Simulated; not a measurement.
Reactions of `CC1C=N1`.

Isolated molecules relaxed with PBE0-D4/def2-TZVP; ΔE leaves out vibrations. CCSD(T)/CBS adds triple-zeta CCSD(T) − MP2 to the extrapolated MP2 energy (def2 sets, frozen cores). This one scheme is used for every species. DFT in def2-TZVPP. One conformer a species, not always the lowest.

| reaction | CCSD(T)/CBS(def2) (eV) |
| --- | --- |
| `CC1C=N1` + H₂S → `SC1C=N1` + CH₄ | 0.06 |
| `CC1C=N1` → `C=CN=C` | ? |
| `CC1C=N1` + `O[Si](O)(Cl)Cl` → `CO[Si](O)(Cl)Cl` + `C1=NC1` | 0.67 |
| `CC1C=N1` + H–F → `FC1C=N1` + CH₄ | 0.26 |

Q: Fill in the missing values. (An estimate is asked.)

A: the program gave: `CC1C=N1` → `C=CN=C`: -0.73 eV.

Largest T1 diagnostic: 0.012, for `C=CN=C`.

Wall times of runs on species here: PBE0-D4/def2-TZVP vibrational analysis (9 runs), 1.2 to 97 s each. They ran on 2 to 4 threads of Arm Neoverse V1 or Arm Neoverse V2 (where recorded). Some shared hosts; development build.
